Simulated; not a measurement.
Correlation energies from several functionals, in hartree. Species: B4+ 1s1; Re+ [Xe] 4f14 5d5 6s1; Ga29+ [He]; Cd [Kr] 4d10 5s2; Cu [Ar] 3d10 4s1. Calculated with a radial shooting solver on a logarithmic mesh with Libxc functionals: non-relativistic Kohn-Sham, PBE, spin-polarised, spherical densities, point nucleus. Every spin shell is full or empty, so the densities are truly spherical. Functionals are evaluated on that one density, not self-consistently.

[
 {"functional": "PW92", "B4+": "-0.040547", "Re+": "-7.6098", "Ga29+": "-0.26833", "Cd": "-4.5509", "Cu": "-2.5436"},
 {"functional": "PZ", "B4+": "-0.040752", "Re+": "-7.6090", "Ga29+": "-0.26948", "Cd": "-4.5491", "Cu": "-2.5387"},
 {"functional": "Chachiyo", "B4+": "-0.040122", "Re+": "-7.5215", "Ga29+": "-0.26703", "Cd": "-4.4898", "Cu": "-2.5035"},
 {"functional": "PBEsol", "B4+": "-0.0086896", "Re+": "-4.9838", "Ga29+": "-0.062992", "Cd": "-2.8705", "Cu": "-1.5388"},
 {"functional": "P86", "B4+": "0.0041538", "Re+": "-4.9944", "Ga29+": "-0.19186", "Cd": "-2.8749", "Cu": "-1.5246"},
 {"functional": "PW91", "B4+": "-0.0083052", "Re+": "-4.7758", "Ga29+": "-0.071546", "Cd": "-2.7373", "Cu": "-1.4562"},
 {"functional": "revTPSS", "B4+": "0", "Re+": "-4.4752", "Ga29+": "-0.051025", "Cd": "-2.5696", "Cu": "-1.3666"},
 {"functional": "B95", "B4+": "0", "Re+": "-5.5020", "Ga29+": "-0.097668", "Cd": "-3.0775", "Cu": "-1.5987"}
]

Timing: 5 timed runs behind this took 0.04 to 0.27 s of wall time each (median 0.18 s), on one thread (processor not recorded).
